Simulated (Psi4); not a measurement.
Someone meant to run Psi4 with CAM-B3LYP/def2-SVP on HN (SMILES [NH]), triplet, geometry from GFN2-xTB.

The Psi4 input:
```
memory 2 GB

molecule mol {
0 3
N    -0.00000000   -0.00000000   -0.12795743
H     0,00000000    0.00000000    0.89570199
}

set basis def2-svp
set reference uks

energy('cam-b3lyp')
print_variables()
```

It wrote (shortened):

```
Traceback (most recent call last):
  File "psi4", line 375, in <module>
  File "<string>", line 15, in <module>
  File "site-packages/psi4/driver/molutil.py", line 285, in geometry
  File "site-packages/qcelemental/molparse/from_string.py", line 263, in from_string
  File "site-packages/qcelemental/molparse/from_string.py", line 237, in from_string
  File "site-packages/qcelemental/molparse/from_string.py", line 218, in parse_as_psi4_ish

qcelemental.exceptions.MoleculeFormatError: Unprocessable Molecule remnants under [psi4, xyz, xyz+, psi4+]:
H     0,00000000    0.00000000    0.89570199

Printing out the relevant lines from the Psithon --> Python processed input file:
    from psi4.driver.wrapper_database import database, db, DB_RGT, DB_RXN
    from psi4.driver.wrapper_autofrag import auto_fragments
    psi4_io = core.IOManager.shared_object()
    core.set_memory_bytes(2000000000)

--> mol = geometry("""
    0 3
    N    -0.00000000   -0.00000000   -0.12795743
    H     0,00000000    0.00000000    0.89570199
    ""","mol")
    core.IO.set_default_namespace("mol")

!------------------------------------------------------------------!
!                                                                  !
!  Unprocessable Molecule remnants under [psi4, xyz, xyz+, psi4+]: !
! H     0,00000000    0.00000000    0.89570199                     !
!                                                                  !
!------------------------------------------------------------------!
```

Why isn't this the intended calculation, and what should change?

A coordinate of atom 2 has a decimal comma. The program stops before any SCF cycle: `qcelemental.exceptions.MoleculeFormatError: Unprocessable Molecule remnants under [psi4, xyz, xyz+, psi4+]:`. Mend: use a decimal point.
```diff
 0 3
-N    -0.00000000   -0.00000000   -0.12795743
-H     0,00000000    0.00000000    0.89570199
+  N    -0.000000   -0.000000   -0.127957
+  H     0.000000    0.000000    0.895702
 }
```
The mended run converges to -55.14800 Eh.
